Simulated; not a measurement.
Species: Pu4+. Configuration: [Hg] 5f4 6p5.5 7p0.5 (fractional occupations, a model configuration). Calculated with a radial shooting solver on a logarithmic mesh with Libxc functionals: scalar-relativistic Kohn-Sham, LDA (Slater exchange, Perdew-Wang correlation), spin-unpolarised, spherical densities, point nucleus.

Normalised radial functions P(r) = r R(r), r in bohr:

| r | 5d | 5f | 6d |
|---|---|---|---|
| 0.0005334 | 0.0000 | 0.0000 | 0.0000 |
| 0.0006259 | 0.0000 | 0.0000 | 0.0000 |
| 0.0007286 | 0.0000 | 0.0000 | 0.0000 |
| 0.0008551 | 0.0000 | 0.0000 | 0.0000 |
| 0.001003 | 0.0000 | 0.0000 | 0.0000 |
| 0.001168 | 0.0000 | 0.0000 | 0.0000 |
| 0.001371 | 0.0001 | 0.0000 | 0.0000 |
| 0.001609 | 0.0001 | 0.0000 | 0.0000 |
| 0.001873 | 0.0002 | 0.0000 | 0.0001 |
| 0.002198 | 0.0002 | 0.0000 | 0.0001 |
| 0.002579 | 0.0004 | 0.0000 | 0.0001 |
| 0.003027 | 0.0006 | 0.0000 | 0.0002 |
| 0.003523 | 0.0008 | 0.0000 | 0.0003 |
| 0.004135 | 0.0012 | 0.0000 | 0.0004 |
| 0.004852 | 0.0019 | 0.0000 | 0.0007 |
| 0.005649 | 0.0028 | 0.0000 | 0.0010 |
| 0.006629 | 0.0043 | 0.0000 | 0.0015 |
| 0.007779 | 0.0064 | 0.0001 | 0.0023 |
| 0.009056 | 0.0094 | 0.0001 | 0.0034 |
| 0.01063 | 0.0141 | 0.0002 | 0.0051 |
| 0.01247 | 0.0209 | 0.0003 | 0.0075 |
| 0.01452 | 0.0303 | 0.0006 | 0.0109 |
| 0.01704 | 0.0441 | 0.0010 | 0.0158 |
| 0.01999 | 0.0636 | 0.0017 | 0.0228 |
| 0.02328 | 0.0887 | 0.0029 | 0.0318 |
| 0.02731 | 0.1239 | 0.0050 | 0.0445 |
| 0.03205 | 0.1695 | 0.0085 | 0.0608 |
| 0.03732 | 0.2230 | 0.0137 | 0.0800 |
| 0.04379 | 0.2891 | 0.0224 | 0.1036 |
| 0.05139 | 0.3613 | 0.0359 | 0.1294 |
| 0.05983 | 0.4283 | 0.0550 | 0.1532 |
| 0.07021 | 0.4845 | 0.0839 | 0.1730 |
| 0.08239 | 0.5084 | 0.1241 | 0.1810 |
| 0.09668 | 0.4792 | 0.1773 | 0.1698 |
| 0.1126 | 0.3853 | 0.2397 | 0.1351 |
| 0.1321 | 0.2086 | 0.3147 | 0.0706 |
| 0.155 | -0.0376 | 0.3917 | -0.0184 |
| 0.1804 | -0.3028 | 0.4547 | -0.1132 |
| 0.2118 | -0.5551 | 0.4934 | -0.2014 |
| 0.2485 | -0.7050 | 0.4847 | -0.2497 |
| 0.2893 | -0.6912 | 0.4175 | -0.2362 |
| 0.3395 | -0.4821 | 0.2772 | -0.1496 |
| 0.3984 | -0.0971 | 0.0704 | -0.0009 |
| 0.4638 | 0.3584 | -0.1700 | 0.1651 |
| 0.5443 | 0.8202 | -0.4379 | 0.3154 |
| 0.6387 | 1.1509 | -0.6818 | 0.3886 |
| 0.7435 | 1.2780 | -0.8576 | 0.3546 |
| 0.8726 | 1.2102 | -0.9601 | 0.2062 |
| 1.024 | 0.9919 | -0.9721 | -0.0284 |
| 1.192 | 0.7241 | -0.9095 | -0.2839 |
| 1.399 | 0.4555 | -0.7869 | -0.5308 |
| 1.642 | 0.2485 | -0.6318 | -0.7060 |
| 1.911 | 0.1210 | -0.4774 | -0.7779 |
| 2.243 | 0.0479 | -0.3271 | -0.7491 |
| 2.632 | 0.0156 | -0.2033 | -0.6332 |
| 3.088 | 0.0040 | -0.1129 | -0.4700 |
| 3.595 | 0.0009 | -0.0572 | -0.3115 |
| 4.219 | 0.0001 | -0.0240 | -0.1735 |
| 4.951 | 0.0000 | -0.0083 | -0.0805 |
| 5.764 | 0.0000 | -0.0025 | -0.0318 |
| 6.764 | 0.0000 | -0.0005 | -0.0094 |
| 7.938 | 0.0000 | -0.0001 | -0.0021 |
| 9.241 | 0.0000 | 0.0000 | -0.0004 |
| 10.84 | 0.0000 | 0.0000 | 0.0000 |

5d: eigenvalue -152.90 eV, 2 radial nodes at r = 0.152, 0.412 bohr, <r> = 0.838 bohr, 90 % of the charge inside 1.22 bohr. 5f: eigenvalue -46.153 eV, 1 radial node at r = 0.417 bohr, <r> = 1.21 bohr, 90 % of the charge inside 1.89 bohr. 6d (empty): eigenvalue -35.659 eV, 3 radial nodes at r = 0.150, 0.399, 1.01 bohr, <r> = 2.23 bohr, 90 % of the charge inside 3.23 bohr.

Cost: the run behind this needed 0.22 s (wall time) on one thread (processor not recorded).
